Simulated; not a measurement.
Reactions of CH4GaNO (`OC=[N][GaH2]`).

Gas-phase electronic energies from the program, PBE0-D4/def2-TZVP geometries. CCSD(T)/CBS adds triple-zeta CCSD(T) − MP2 to the extrapolated MP2 energy (def2 sets, frozen cores). This one scheme is used for every species. Double bonds are as drawn, so ΔE can hold a change between cis and trans. DFT in def2-TZVPP. For Br, Ga, Se outer-core shells are correlated without core-valence functions, which leaves a few kJ/mol of doubt a bond. Scalar relativity is left out up to krypton. Each species was taken in one conformer, which may not be the lowest. Close contacts that the SMILES don't draw, and that count in the energies: Ga···O 2.10 Å in `[CH3][Al]([OH])[Se][GaH2]`.

```json
{"reaction": "`O/C=[N]/[GaH2]` + `[OH][GaH2]` → `[OH][GaH][GaH2]` + `N=CO`", "PBE-D4 (eV)": "-0.09", "ωB97M-V (eV)": "-0.04", "CCSD(T)/CBS(def2) (eV)": "-0.04"}
{"reaction": "`O/C=[N]/[GaH2]` + H–F → `[F][GaH2]` + `N=CO`", "PBE-D4 (eV)": "-0.62", "ωB97M-V (eV)": "-0.70", "CCSD(T)/CBS(def2) (eV)": "-0.58"}
{"reaction": "`O/C=[N]/[GaH2]` + HBr → `[GaH2][Br]` + `N=CO`", "PBE-D4 (eV)": "-1.03", "ωB97M-V (eV)": "-1.10", "CCSD(T)/CBS(def2) (eV)": "-1.05"}
{"reaction": "`O/C=[N]/[GaH2]` + HCl → `[Cl][GaH2]` + `N=CO`", "PBE-D4 (eV)": "-0.92", "ωB97M-V (eV)": "-1.00", "CCSD(T)/CBS(def2) (eV)": "-0.94"}
{"reaction": "`O/C=[N]/[GaH2]` + `[CH3][Al]([OH])[SeH]` → `[CH3][Al]([OH])[Se][GaH2]` + `N=CO`", "PBE-D4 (eV)": "-1.14", "ωB97M-V (eV)": "-1.22", "CCSD(T)/CBS(def2) (eV)": "-1.21"}
{"reaction": "`O/C=[N]/[GaH2]` + CH₃OH → `C[O][GaH2]` + `N=CO`", "PBE-D4 (eV)": "-0.30", "ωB97M-V (eV)": "-0.32", "CCSD(T)/CBS(def2) (eV)": "-0.30"}
```

Largest T1 diagnostic: 0.016, for `O/C=[N]/[GaH2]`.

Wall times of runs on species here (2 to 11 atoms): PBE-D4/def2-TZVPP single point (14 runs), 0.2 to 9 s each on 2 to 4 threads, plus one NVIDIA H100 GPU for one of the runs; PBE0-D4/def2-TZVP vibrational analysis (14 runs), 1.2 s to 3.2 min each on 2 to 4 threads, plus one NVIDIA H100 GPU for one of the runs. They ran on various AMD EPYC, Arm Neoverse and Intel Xeon processors (where recorded). Some hosts and some GPUs were shared with other jobs. The program was a development build.
